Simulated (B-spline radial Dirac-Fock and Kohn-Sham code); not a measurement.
Compton profile of U⁶³⁺

System: the U⁶³⁺ ion in the configuration [Ar] 3d10 4s1.

Model: the impulse approximation on relativistic Hartree-Fock (Dirac-Fock) wave functions, averaged over the configuration. Program: a radial atomic solver. pz is in atomic units of momentum; subshell profiles are per electron, for a selection of subshells; open shells are spread over both j values by their weights.

```tsv
pz	J total	J 2p3/2	J 3p3/2	J 3d3/2	J 4s1/2
3.8	0.7343	0.0152	0.0358	0.0234	0.0447
5.5	0.6818	0.0151	0.0343	0.0234	0.0229
7.9	0.6121	0.0150	0.0297	0.0230	0.0136
11	0.5134	0.0147	0.0208	0.0216	0.0125
16	0.3465	0.0135	0.00790	0.0164	0.00419
23	0.1912	0.0107	0.00203	0.00822	0.00156
34	0.08259	0.00594	0.00163	0.00200	0.000765
49	0.03234	0.00214	0.000791	0.000285	8.92e-05
70	0.01233	0.000491	0.000185	2.73e-05	4.87e-05
100	0.004550	7.66e-05	2.74e-05	2.04e-06	3.12e-05
```

Question: What is the peak value J(0), and which subshell contributes most to it?

Answer: J(0) = 0.8114. The 3p3/2 subshell gives the largest part, 18 %.

Mean momentum ⟨p⟩ by subshell (a.u.): 1s1/2 111, 2s1/2 39.7, 2p1/2 51.4, 2p3/2 41.5, 3s1/2 20.2, 3p1/2 24.0, 3p3/2 21.1, 3d3/2 25.2, 3d5/2 24.3, 4s1/2 12.8.

Values without a named source are computed, but for edge energies of neutral atoms, which are taken from tables.
